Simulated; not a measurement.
Program: an electronic-structure code. Geometries: PBE0-D4/def2-TZVP. ΔE: electronic, gas phase. CBS: MP2 limit from def2 TZ/QZ plus the TZ coupled-cluster correction, frozen cores. Functionals use def2-TZVPP. B3LYP here is the variant with VWN-RPA as its local correlation; programs differ in this. Elements past krypton have def2 core potentials. For Ge, Nb outer-core shells are correlated without core-valence functions, which leaves a few kJ/mol of doubt a bond. Scalar relativity is left out up to krypton.

Consider the redistribution: `[F][Nb]([F])(=[S])[Cl]` + `[CH3][GeH]([CH3])[Cl]` → `[CH3][Nb]([F])(=[S])[Cl]` + `[CH3][GeH]([F])[Cl]`.

```
         level  ΔE (eV)
     r2SCAN-D4     1.00
      B3LYP-D4     0.97
      BHLYP-D4     0.91
          PBE0     0.98
         B3LYP     0.97
       r2SCAN0     0.95
   HF/def2-SVP     0.89
MP2/def2-TZVPP     0.94
```

Task: What does CCSD(T)/CBS give? (Estimate.)

Result: The calculation gave: +0.91 eV. The listed levels differ from it by 0.09, 0.06, 0.00, 0.07, 0.06, 0.04, -0.02, 0.03 eV.

Largest T1 diagnostic among the species: 0.023, so the coupled-cluster value is less sure than usual.

From PBE to PBE0 (25 % exact exchange), in def2-TZVPP and without D4, ΔE moves by −0.04 eV. At CCSD(T), def2-SVP lies +0.05 eV from the extrapolated value and def2-TZVPP +0.02 eV.

CCSD(T)/CBS has its own doubt, a few kJ/mol and more with outer-core shells, so smaller differences from it don't rank the levels.

Wall times of runs on species here (5 to 11 atoms): PBE0-D4/def2-TZVPP single point (4 runs), 2.6 to 4.4 s each; B3LYP-D4/def2-TZVPP single point (4 runs), 3.8 to 7 s each; PBE0-D4/def2-TZVP relaxation (4 runs), 15 to 32 s each; CCSD(T)/def2-TZVPP single point (4 runs), 69 s to 4.5 min each. They ran on 4 threads of Arm Neoverse V1 or Arm Neoverse V2 (where recorded). Some hosts were shared, so the times are rough. The program was a development build.
